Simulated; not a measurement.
Problem. All-electron atom: a nucleus of charge 89.2 with 89 electrons in [Rn] 6d1 7s2. Method: Dirac Kohn-Sham, LDA (Slater exchange, Perdew-Wang correlation), spin-unpolarised, spherical densities, point nucleus; open shells are shared between the two j in proportion to 2j + 1; computed with a radial shooting solver on a logarithmic mesh with Libxc functionals. Some entries of the table are withheld. Estimate them.

orbital,occ.,eigenvalue (hartree),<1/r> (bohr^-1),<r^2> (bohr^2)
1s1/2,2,-3946.596,116.4,0.0002853
2s1/2,2,-728.5149,29.22,0.004227
2p1/2,2,-701.8253,29.12,0.002931
2p3/2,4,-581.1406,21.98,0.004101
3s1/2,2,-181.8299,10.65,0.02735
3p1/2,2,-169.7135,10.55,(1)
3p3/2,4,-142.1429,8.670,(2)
3d3/2,4,-122.7209,8.576,0.02322
3d5/2,6,-117.0376,8.184,0.02487
4s1/2,2,-45.27914,4.560,0.1279
4p1/2,2,-39.88115,(3),0.1282
4p3/2,4,-32.80009,(4),0.1568
4d3/2,4,-24.13352,(5),0.1577
4d5/2,6,-22.82184,(6),0.1670
4f5/2,6,-11.45024,3.194,0.1650
4f7/2,8,-11.11901,3.142,0.1698
5s1/2,2,-9.81145,1.997,0.5653
5p1/2,2,-7.77149,1.884,0.6211
5p3/2,4,-6.16528,1.644,0.7627
5d3/2,4,-3.19546,1.414,1.002
5d5/2,6,-2.96271,1.363,1.067
6s1/2,2,-1.57842,0.8357,2.811
6p1/2,2,-1.00662,0.7348,3.587
6p3/2,4,-0.74805,0.6371,4.618
7s1/2,2,-0.19088,0.3020,19.48
6d3/2,0.4,-0.14389,(7),(8)
6d5/2,0.6,-0.12798,(9),(10)

Solution. 
(1) 3p1/2 <r^2> (bohr^2): 0.02464
(2) 3p3/2 <r^2> (bohr^2): 0.03083
(3) 4p1/2 <1/r> (bohr^-1): 4.448
(4) 4p3/2 <1/r> (bohr^-1): 3.795
(5) 4d3/2 <1/r> (bohr^-1): 3.613
(6) 4d5/2 <1/r> (bohr^-1): 3.475
(7) 6d3/2 <1/r> (bohr^-1): 0.3962
(8) 6d3/2 <r^2> (bohr^2): 12.43
(9) 6d5/2 <1/r> (bohr^-1): 0.3755
(10) 6d5/2 <r^2> (bohr^2): 13.81

Run time: the calculation behind this needed 0.15 s of wall time on one thread (processor not recorded).
